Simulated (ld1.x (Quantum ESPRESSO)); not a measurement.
## Building the ultrasoft potential for vanadium (V) (Wu–Cohen, scalar-relativistic).

V, ultrasoft, made with ld1.x (Quantum ESPRESSO) 7.5 (Wu–Cohen, scalar-relativistic). Core [Ne], reference 3s2 3p6 3d3 4s0 4p0 (charge +2). Waves: 3s (bound): rcut 1.30, rcutus 1.50 bohr; 4s (bound, empty): rcut 1.30, rcutus 1.50 bohr; 3p (bound): rcut 1.40, rcutus 1.80 bohr; 4p (bound, empty): rcut 1.40, rcutus 1.80 bohr; 3d (bound): rcut 1.30, rcutus 1.60 bohr; 3d channel at -0.35 Ry: rcut 1.30, rcutus 1.60 bohr. Local part: all-electron potential smoothed inside 1.70 bohr (lloc = -2). Core correction: none. Augmentation charge: PSQ, radius 1.05 bohr.

All-electron outer shells of the reference configuration (Wu–Cohen, scalar-relativistic, ld1.x):

```tsv
shell	level (eV)	outermost node (bohr)	outermost maximum (bohr)
2p	-519.57	–	0.21
3s	-86.57	0.38	0.82
3p	-60.49	0.35	0.84
3d	-21.28	–	0.88
4s	-17.56	1.16	2.46
4p	-12.75	1.27	2.94
```

Q: Does this generation succeed?

A: No. ld1.x (Quantum ESPRESSO) 7.5 stopped with "chargeps: negative rho": the spherical valence density built from the smooth waves and the augmentation charge turned negative at some radius.

The calculation behind this lasted 0.1 s of wall time on one thread (processor not recorded).
